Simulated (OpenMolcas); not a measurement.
## Pa4+: ligand-field states by method

Pa4+ with 8 ligands (chloride) in square antiprismatic coordination (D4d) at 2.73 Å, a polar angle of 63.6° against the regular 57.3°. A charge of +0.5 e stands 3.2 Å behind each ligand. Ligand basis ANO-RCC-VDZP.

```yaml
Program: OpenMolcas 26.06
Basis: ANO-RCC-VDZP [8s7p5d3f1g]
Scalar_Hamiltonian: DKH2, point nucleus
Active_space: 1 electron in 7 orbitals (5f)
State_averaging: 2S+1 = 2 odd, 7 roots
Spin-orbit_coupling: RASSI with atomic mean-field integrals over the reference wave functions
```

I. CASSCF
II. SS-CASPT2, IPEA 0.25 Eh, imaginary shift 0.1 Eh (closed shells correlated: 6s 6p and the ligand valence shells)

Spin-free states in cm-1, each column counted from its own energy of the first state listed:

| State | Degeneracy | I | II |
| --- | --- | --- | --- |
| 2S+1 = 2 | 2 | 0 | 0 |
| 2S+1 = 2 | 1 | 711 | 1110 |
| 2S+1 = 2 | 2 | 1510 | 1860 |
| 2S+1 = 2 | 2 | 1633 | 2010 |

From I to II, I's first state of the same spin (2S+1 = 2) moves from 711 to 1110 cm-1, by about +400 cm-1.

With spin-orbit coupling the lowest J multiplet is 1279 (I), 1491 (II) cm-1 wide, a factor of 1.17 from I to II.

χT at 300 K: I 0.56, II 0.54 cm3 K/mol.

Over all roots computed the reference weight is 0.61 in II; a low but even weight reflects the number of correlated electrons. Splittings of an f shell from a small cluster at a set distance can be off by tens of per cent, mostly too small (holds for II). The distance lies 1 % under the 2.77 Å that this model takes as the normal distance (a Shannon-type radius plus a fixed donor radius); by an R⁻⁵ law this alone changes a d-shell field by about +8 %. No measured value stands beside these numbers; the geometry was imposed, not optimised, and the real ion may take another.

A state without a sure symmetry label is named by its multiplicity alone.

Time and hardware: of two timed runs behind this (inputs of 9 atoms), the shorter needed 4.2 min of wall time and the longer 6.7 min, on one thread of Arm Neoverse V1. Launch command: `OMP_NUM_THREADS=1 MOLCAS_MEM=2457 MOLCAS_PROJECT=a pymolcas a.inp > a.log`. The hosts were shared, so the times are rough.
